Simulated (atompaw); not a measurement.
## curium: PAW (atompaw) pseudisation with PBE, scalar-relativistic reference atom.

Input for atompaw 4.2.0.5:

```
Cm 96
GGA-PBE scalarrelativistic loggrid 2001 logderivrange -7 5 301
7 7 6 5 0 0
7 0 1
7 1 0
6 2 1
5 3 7
0 0 0
c
c
c
c
c
v
v
c
c
c
c
v
v
c
c
c
v
c
v
3
3.00 2.75 2.85 2.75
n
n
y
1.6
n
y
2
n
custom polynom vanderbiltortho sinc
4 0 troulliermartins
2.20
2.45
2.00
3.00
3.00
3.00
1.75
1.75
PWSCFOUT
UPFDX 0.0125d0 UPFXMIN -7.d0 UPFZMESH 96.d0
END
```

Command:

```bash
atompaw < Cm.input > Cm.log
```

The program printed (summary file):

```
Completed calculations for Cm (AE)

 Exchange-correlation type: GGA, Perdew-Burke-Ernzerhof

 Radial integration grid is logarithmic
 r0 =   7.2470609E-05 h =   6.9571785E-03   n =      2001 rmax =   8.0000000E+01

 Scalar relativistic calculation

 AEatom converged in  41 iterations
   nz     =  96.00
   delta  =       1.612025420564E-14

 All Electron Orbital energies:
  n  l      occupancy      energy
  1  0      2.0000000E+00 -9.4807648E+03
  2  0      2.0000000E+00 -1.8026649E+03
  3  0      2.0000000E+00 -4.6190998E+02
  4  0      2.0000000E+00 -1.2118200E+02
  5  0      2.0000000E+00 -2.7983974E+01
  6  0      2.0000000E+00 -4.5927382E+00
  7  0      1.0000000E+00 -7.2667688E-01
  2  1      6.0000000E+00 -1.4722456E+03
  3  1      6.0000000E+00 -3.7120646E+02
  4  1      6.0000000E+00 -9.1635357E+01
  5  1      6.0000000E+00 -1.8662099E+01
  6  1      6.0000000E+00 -2.3797216E+00
  7  1      0.0000000E+00 -4.0267993E-01
  3  2      1.0000000E+01 -2.9813693E+02
  4  2      1.0000000E+01 -6.3844598E+01
  5  2      1.0000000E+01 -9.3682784E+00
  6  2      1.0000000E+00 -5.7553396E-01
  4  3      1.4000000E+01 -3.5039007E+01
  5  3      7.0000000E+00 -9.7120346E-01

 Total energy
   Total                    :   -62450.80184098231257

 ---
 Completed calculations for Cm (SC)

 Exchange-correlation type: GGA, Perdew-Burke-Ernzerhof

 Radial integration grid is logarithmic
 r0 =   7.2470609E-05 h =   6.9571785E-03   n =      2001 rmax =   8.0000000E+01

 Scalar relativistic calculation

 SCatom converged in   5 iterations
   nz     =  96.00
   delta  =       1.432563208721E-14

 Valence Electron Orbital energies:
  n  l      occupancy      energy
   6  0      2.0000000E+00 -4.5927382E+00
   7  0      1.0000000E+00 -7.2667688E-01
   6  1      6.0000000E+00 -2.3797216E+00
   7  1      0.0000000E+00 -4.0267993E-01
   6  2      1.0000000E+00 -5.7553396E-01
   5  3      7.0000000E+00 -9.7120346E-01

 Total energy
   Total                    :   -62450.80184099029429
   Valence                  :    -1180.59741449206899

 PAW parameters:
       lmax =            3
         rc =    3.0197452301138257
        irc =         1530
   rc_shape =    2.7586098482509476
    rc_vloc =    2.8562616811254853
    rc_core =    2.7586098482509476
   Vloc: Norm-conserving Troullier-Martins with l= 4;e=   0.0000E+00
   Projector type: polynomial pseudization + Vanderbilt ortho.
   Sinc^2 compensation charge shape zeroed at   2.7586E+00

 Number of basis functions     8
 No.   n  nodes  l      Energy         Cp coeff         Occ
  1    6    5    0   -0.4592738E+01  0.1457122E+01  0.2000000E+01
  2    7    6    0   -0.7266769E+00  0.9283069E+01  0.1000000E+01
  3    6    4    1   -0.2379722E+01  0.7467487E+00  0.6000000E+01
  4    7    5    1   -0.4026799E+00  0.2722254E+02  0.0000000E+00
  5    6    3    2   -0.5755340E+00  0.5200954E+01  0.1000000E+01
  6  999    4    2    0.1600000E+01  0.1647046E+01  0.0000000E+00
  7    5    1    3   -0.9712035E+00  0.8939259E+00  0.7000000E+01
  8  999    2    3    0.2000000E+01  0.4655977E+01  0.0000000E+00

 Eigenvalues of overlap operator (in the basis of projectors):
    1        3.87814753E-01
    2        5.67000493E-01
    3        1.78252649E+00
    4        2.05017833E+00
    5        1.95415211E+01
    6        2.22953220E+01
    7        2.82898106E+01
    8        4.08088680E+02

 Orbital leakage outside PAW augmentation regions
   orb  is_core?  %out_of_sphere
   1 0    T           0.00
   2 0    T           0.00
   3 0    T          -0.00
   4 0    T          -0.00
   5 0    T           0.00
   6 0    F           0.20
   7 0    F          65.29
   2 1    T           0.00
   3 1    T           0.00
   4 1    T           0.00
   5 1    T           0.00
   6 1    F           2.39
   7 1    F          90.27
   3 2    T          -0.00
   4 2    T           0.00
   5 2    T           0.00
   6 2    F          36.47
   4 3    T           0.00
   5 3    F           1.34

 Summary of PAW energies
   Total valence energy     :  -1180.59740816748422
   Smooth energy            :     15.12520236307066
   One center               :  -1195.72261053055490
   Smooth kinetic           :     53.48483425143642
   Vloc energy              :    -25.87416288762723
   Smooth exch-corr         :    -16.98031488554379
   One-center xc            :  -1002.69694418880613
```

The run took about 11 s on one core of a shared server CPU.
